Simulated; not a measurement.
Fractional charge and spin in the 7p shell of tennessine: the spin-up occupation runs from 2 to 3 and the spin-down occupation from 2 to 3; the fullest corner is Ts-, [Rn] 5f14 6d10 7s2 7p(up 3, down 3). Method: scalar-relativistic Kohn-Sham, PBEsol, spin-polarised, spherical densities, finite nucleus; Fermi nuclear charge, rms radius of each element as measured or else 0.836 A^(1/3) + 0.57 fm; computed with a radial shooting solver on a logarithmic mesh with Libxc functionals. Energy (eV) minus the two flat planes that join the four corners (they meet along the diagonal where the two added fractions sum to one electron); zero is where a piecewise linear energy would lie.

down \ up,2,2.25,2.5,2.75,3
2,0.000,-0.662,-0.876,-0.651,0.000
2.25,-0.662,-0.840,-0.582,0.099,-0.562
2.5,-0.876,-0.582,0.132,-0.499,-0.738
2.75,-0.651,0.099,-0.499,-0.707,-0.543
3,0.000,-0.562,-0.738,-0.543,0.000

Corners above the fullest one (they belong to Ts and the next ion): (up 3, down 2) 2.863 eV, (up 2, down 3) 2.863 eV, (up 2, down 2) 12.739 eV. With half an added electron in each spin the energy lies 0.132 eV from the planes, and with half an added electron in spin up alone -0.876 eV. The planes are only a guide here: the flat-plane condition holds for ground states with one frontier orbital, while this shell is degenerate and averaged over m.

Timing: 15 timed runs behind this took 0.47 to 0.98 s of wall time each (median 0.48 s), on one thread (processor not recorded).
